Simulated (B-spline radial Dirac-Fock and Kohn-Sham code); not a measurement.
## Auger decay of the N2 hole in Hs⁺

System: Hs⁺, [Rn] 5f14 6d5 7s2 (predicted ground configuration).

Calculated with an atomic code on a B-spline grid, using independent-particle radiative and Coulomb Auger rates from relativistic LDA hole-state orbitals, with Dirac-Fock energies. Kinetic energies are configuration averages from the vacuum level; the two-hole energies are estimated from single-hole states.

```tsv
transition	kinetic energy (eV)	width (meV)	share (%)
N2-N4N6	34.18	603	3.7
N2-N4N7	58.30	4480	27.3
N2-N5N6	130.9	1880	11.4
N2-N4O1	247.8	717	4.4
N2-N4O2	351.7	623	3.8
N2-N5O2	451.0	512	3.1
N2-N4O3	516.6	538	3.3
N2-N4O7	878.4	447	2.7
N2-N6O2	928.3	450	2.7
N2-N7O2	956.2	670	4.1
```

Coster-Kronig rates are the weakest part of this model and often come out 1.5 to 2.5 times too large. Super-Coster-Kronig decay this fast strains the one-particle picture, and such widths tend to come out too large. The listed channels hold 67 % of the non-radiative rate. Summed by principal shells, of 16.4 eV in all: NNN 46.7 %, NNO 42.7 %, NNP 5.1 %, NOO 4.4 %, NOP 0.8 %, NNQ 0.2 %.
